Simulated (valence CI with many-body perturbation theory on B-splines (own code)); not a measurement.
# Energy levels of At45+

Computed by configuration interaction combined with many-body perturbation theory (CI+MBPT): four valence electrons over a frozen Dirac-Fock core [Kr], radial functions for each j: 9 s, 9 p, 10 d, 8 f, 5 g, 3 h, 1 i, with the one-electron correlation potential Σ1, the two-electron term Σ2, the three-electron term Σ3, Breit, model QED; selected CI, second order for the rest (own B-spline code, finite nucleus).

The last digits are not significant, and no measured levels were compared; by estimate large intervals hold to a few tenths of a per cent, small ones and those within an open d or f shell to about a per cent. The list stops below the first excitations out of the core. Only levels of the ground parity were solved; by the run's estimate the other parity begins above the list, which can be wrong where configurations are misplaced.

Levels 1 to 33 of 33, with energies above the lowest level, (4d3/2^4) J=0. "Leading %" is the weight of the configuration and term that name the level; weights of strongly mixed levels are sums over their largest components and can fall short. In the jj column 3d3/2^4 stands for four electrons in 3d with j = 3/2.

| No. | Configuration | Term | J | E (eV) | Leading % | g | Second component | Leading jj |
| --- | --- | --- | --- | --- | --- | --- | --- | --- |
| 1 | 4d⁴ | ³P | 0 | 0.00 | 60 |  | 25 % 4d⁴ ⁵D | 4d3/2^4 (99 %) |
| 2 | 4d⁴ | ⁵D | 1 | 33.92 | 56 | 1.495 | 44 % 4d⁴ ³P | 4d3/2^3 4d5/2 (99 %) |
| 3 | 4d⁴ | ³F | 4 | 39.97 | 28 | 1.061 | 25 % 4d⁴ ¹G | 4d3/2^3 4d5/2 (99 %) |
| 4 | 4d⁴ | ⁵D | 2 | 41.16 | 30 | 1.194 | 19 % 4d⁴ ³D | 4d3/2^3 4d5/2 (96 %) |
| 5 | 4d⁴ | ³F | 3 | 42.65 | 31 | 1.110 | 20 % 4d⁴ ³G | 4d3/2^3 4d5/2 (97 %) |
| 6 | 4d⁴ | ⁵D | 0 | 72.06 | 67 |  | 23 % 4d⁴ ¹S | 4d3/2^2 4d5/2^2 (98 %) |
| 7 | 4d⁴ | ⁵D | 2 | 72.15 | 56 | 1.304 | 13 % 4d⁴ ¹D | 4d3/2^2 4d5/2^2 (97 %) |
| 8 | 4d⁴ | ³H | 4 | 73.75 | 40 | 1.143 | 34 % 4d⁴ ⁵D | 4d3/2^2 4d5/2^2 (99 %) |
| 9 | 4d⁴ | ⁵D | 3 | 74.33 | 49 | 1.186 | 30 % 4d⁴ ³G | 4d3/2^2 4d5/2^2 (96 %) |
| 10 | 4d⁴ | ³H | 5 | 76.51 | 66 | 1.084 | 34 % 4d⁴ ³G | 4d3/2^2 4d5/2^2 (100 %) |
| 11 | 4d⁴ | ¹I | 6 | 78.24 | 54 | 1.070 | 46 % 4d⁴ ³H | 4d3/2^2 4d5/2^2 (100 %) |
| 12 | 4d⁴ | ³D | 1 | 78.51 | 44 | 1.058 | 39 % 4d⁴ ³P | 4d3/2^2 4d5/2^2 (98 %) |
| 13 | 4d⁴ | ³F | 3 | 80.01 | 45 | 1.060 | 22 % 4d⁴ ³D | 4d3/2^2 4d5/2^2 (98 %) |
| 14 | 4d⁴ | ³G | 4 | 80.59 | 53 | 1.033 | 40 % 4d⁴ ¹G | 4d3/2^2 4d5/2^2 (99 %) |
| 15 | 4d⁴ | ³F | 2 | 81.20 | 34 | 1.073 | 29 % 4d⁴ ³P | 4d3/2^2 4d5/2^2 (98 %) |
| 16 | 4d⁴ | ³F | 2 | 87.09 | 52 | 0.974 | 28 % 4d⁴ ³P | 4d3/2^2 4d5/2^2 (98 %) |
| 17 | 4d⁴ | ³F | 4 | 89.33 | 65 | 1.179 | 29 % 4d⁴ ¹G | 4d3/2^2 4d5/2^2 (98 %) |
| 18 | 4d⁴ | ¹D | 2 | 95.13 | 46 | 1.105 | 27 % 4d⁴ ³P | 4d3/2^2 4d5/2^2 (96 %) |
| 19 | 4d⁴ | ³P | 0 | 102.78 | 51 |  | 49 % 4d⁴ ¹S | 4d3/2^2 4d5/2^2 (91 %) |
| 20 | 4d⁴ | ⁵D | 4 | 112.00 | 40 | 1.174 | 24 % 4d⁴ ³H | 4d3/2 4d5/2^3 (97 %) |
| 21 | 4d⁴ | ³F | 3 | 112.47 | 41 | 1.213 | 33 % 4d⁴ ⁵D | 4d3/2 4d5/2^3 (98 %) |
| 22 | 4d⁴ | ³D | 1 | 114.81 | 47 | 1.026 | 29 % 4d⁴ ³P | 4d3/2 4d5/2^3 (98 %) |
| 23 | 4d⁴ | ³G | 5 | 115.73 | 66 | 1.138 | 34 % 4d⁴ ³H | 4d3/2 4d5/2^3 (100 %) |
| 24 | 4d⁴ | ³H | 6 | 116.25 | 54 | 1.085 | 46 % 4d⁴ ¹I | 4d3/2 4d5/2^3 (100 %) |
| 25 | 4d⁴ | ³F | 2 | 119.28 | 45 | 1.061 | 37 % 4d⁴ ³P | 4d3/2 4d5/2^3 (97 %) |
| 26 | 4d⁴ | ³D | 3 | 120.27 | 36 | 1.088 | 30 % 4d⁴ ¹F | 4d3/2 4d5/2^3 (99 %) |
| 27 | 4d⁴ | ¹S | 0 | 123.55 | 72 |  | 23 % 4d⁴ ³P | 4d3/2 4d5/2^3 (89 %) |
| 28 | 4d⁴ | ³P | 1 | 126.84 | 87 | 1.399 | 10 % 4d⁴ ³D | 4d3/2 4d5/2^3 (99 %) |
| 29 | 4d⁴ | ³F | 3 | 127.01 | 63 | 1.058 | 33 % 4d⁴ ¹F | 4d3/2 4d5/2^3 (100 %) |
| 30 | 4d⁴ | ¹G | 4 | 127.57 | 63 | 1.051 | 24 % 4d⁴ ³F | 4d3/2 4d5/2^3 (98 %) |
| 31 | 4d⁴ | ¹D | 2 | 129.00 | 57 | 1.117 | 26 % 4d⁴ ³P | 4d3/2 4d5/2^3 (94 %) |
| 32 | 4d⁴ | ³F | 4 | 154.95 | 46 | 1.168 | 21 % 4d⁴ ¹G | 4d5/2^4 (98 %) |
| 33 | 4d⁴ | ¹D | 2 | 159.33 | 31 | 1.124 | 25 % 4d⁴ ³D | 4d5/2^4 (97 %) |

The ionisation energy to 4d³ ⁴F3/2 of the next ion comes out as 2374.8 eV (NIST: 2373 ± 4 eV (theoretical)). All 33 levels together are meant to be complete up to 160.24 eV.

The run behind this took 1.9 min (wall time) on one thread of Arm Neoverse V2. The host was shared, so the time is rough.
